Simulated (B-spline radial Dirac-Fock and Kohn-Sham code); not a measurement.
Calculated with an atomic code on a B-spline grid, using Dirac-Fock ΔSCF + Breit + QED. Correlation energy is missing from these numbers.

Question: Identify the element and charge state from the binding energies below (tabulated ground configuration; the least bound level is included).

```csv
level,binding energy (eV)
K,107881.7
L1,23098.6
L2,22369.0
L3,19307.0
M1,8415.7
M3,7352.9
"M4,5",6788.7
```

Answer: Ra⁶¹⁺: Z = 88 with 27 electrons, [Ar] 3d9. The hydrogen-like estimate √(E/Ry) = 89.0 for the K level lies 1.0 above Z (screening lowers it, relativity raises it); the outermost level, at 6788.7 eV, points to the charge.

Question: An atom or ion in its tabulated ground configuration has these computed binding energies (the last is its least bound level). Which is it?

| level | binding energy (eV) |
| --- | --- |
| K | 125314.0 |
| L3 | 18853.0 |
| M2 | 6092.5 |
| M5 | 4237.6 |
| N6 | 799.8 |
| O1 | 697.2 |
| O5 | 424.3 |

Answer: Am¹⁷⁺: Z = 95 with 78 electrons, [Xe] 4f14 5d10. The hydrogen-like estimate √(E/Ry) = 96.0 for the K level lies 1.0 above Z (screening lowers it, relativity raises it); the outermost level, at 424.3 eV, points to the charge.
